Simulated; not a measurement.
Reactions of C5H7F, SMILES `CC1(C)C=C1F`.

Calculated with an electronic-structure code (gas phase, PBE0-D4/def2-TZVP geometries, no zero-point term in ΔE). CBS: MP2 limit from def2 TZ/QZ plus the TZ coupled-cluster correction, frozen cores. Functionals use def2-TZVPP. Elements past krypton have def2 core potentials. For Se, Te outer-core shells are correlated without core-valence functions, which leaves a few kJ/mol of doubt a bond. Scalar relativity is left out up to krypton. One conformer a species, not always the lowest.

| reaction | CCSD(T)/CBS(def2) (kJ/mol) |
| --- | --- |
| `CC1(C)C=C1F` + `ClB[SeH]` → `C[Se]BCl` + `CC1C=C1F` | 11 |
| `CC1(C)C=C1F` + `BB(C)O` → `BB(C)OC` + `CC1C=C1F` | 62 |
| `CC1(C)C=C1F` + `OC(=S)[TeH]` → `COC(=S)[TeH]` + `CC1C=C1F` | ? |
| `CC1(C)C=C1F` + `[SiH2]1[SiH2][SiH2]1` → `C[SiH]1[SiH2][SiH2]1` + `CC1C=C1F` | -27 |

Problem. Fill in the missing values. (Best estimate.)

Solution. The calculation gave: `CC1(C)C=C1F` + `OC(=S)[TeH]` → `COC(=S)[TeH]` + `CC1C=C1F`: +48.5 kJ/mol.

Largest T1 diagnostic: 0.016, for `OC(=S)[TeH]`.

Wall-clock times of runs on species here (5 to 13 atoms): PBE0-D4/def2-TZVPP single point (10 runs), 2.4 to 7.5 s each; PBE0-D4/def2-TZVP vibrational analysis (6 runs), 90 s to 5.9 min each. They ran on 2 to 4 threads of various Arm Neoverse processors (where recorded). Some hosts were shared, so the times are rough. The program was a development build.
